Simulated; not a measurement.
Spin states of [hydrogen bromide]+, started from a rough parent molecule geometry. Each multiplicity (2, 4) was relaxed separately, from its own PBE0/def2-TZVP geometry; that of the doublet:

```xyz
2

Br     0.7262    -0.0428     0.0098
H     -0.7262     0.0428    -0.0098
```

Charge 1. Energies are electronic, without zero-point terms. Only these multiplicities were tried. The multiplicity alone is fixed; the spatial state is the one that the search reached.

Results with frozen-core CCSD(T)/def2-TZVP (unrestricted):

```tsv
state	ΔE (kcal/mol)	<S²> of the reference	point group	bonding	Hessian
doublet	0.0	0.76	C∞v	same bonds	minimum
quartet	89.8	3.76	C∞v	separated Br + H (closest contact Br···H 4.0 Å, total charge +1)	shallow minimum of a very loose contact (lowest mode 66 cm⁻¹)
```

- doublet: Bond lengths (Å): Br1–H2 1.453.
- quartet: Shortest distance (Å): Br1···H2 3.98.

quartet: Which piece holds the charge and spin is not read from the run.
quartet: Distances between the pieces and their soft modes are only loosely converged.
